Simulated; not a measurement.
Values are calculated unless marked as measured or tabulated.
Species: the radium ion Ra2+. Configuration: [Rn]. Code: a radial shooting solver on a logarithmic mesh with Libxc functionals. Model: scalar-relativistic Kohn-Sham, SCAN, spin-polarised, spherical densities, finite nucleus; meta-GGA in the generalised Kohn-Sham scheme; Fermi nuclear charge, rms radius 5.7211 fm.

Normalised radial functions P(r) = r R(r), r in bohr:

| r | 6s |
|---|---|
| 0.001072 | 0.0553 |
| 0.001477 | 0.0677 |
| 0.002034 | 0.0813 |
| 0.002801 | 0.0950 |
| 0.003827 | 0.1066 |
| 0.00527 | 0.1131 |
| 0.007257 | 0.1087 |
| 0.009914 | 0.0873 |
| 0.01365 | 0.0413 |
| 0.0188 | -0.0297 |
| 0.02589 | -0.1120 |
| 0.03537 | -0.1675 |
| 0.04871 | -0.1442 |
| 0.06709 | -0.0059 |
| 0.09165 | 0.1780 |
| 0.1262 | 0.2311 |
| 0.1738 | 0.0022 |
| 0.2394 | -0.3056 |
| 0.327 | -0.2349 |
| 0.4503 | 0.2543 |
| 0.6202 | 0.4976 |
| 0.8472 | 0.0322 |
| 1.167 | -0.6951 |
| 1.607 | -0.9165 |
| 2.213 | -0.6083 |
| 3.023 | -0.2329 |
| 4.163 | -0.0439 |
| 5.733 | -0.0034 |
| 7.832 | -0.0001 |
| 10.79 | 0.0000 |

6s: eigenvalue -47.984 eV, 5 radial nodes at r = 0.0166, 0.0678, 0.174, 0.387, 0.859 bohr, <r> = 1.68 bohr, 90 % of the charge inside 2.40 bohr.

Empty levels of this run are not shown, since the potential may be unsettled where no density lies.

Timing: the run behind this took 0.34 s on one thread (processor not recorded).
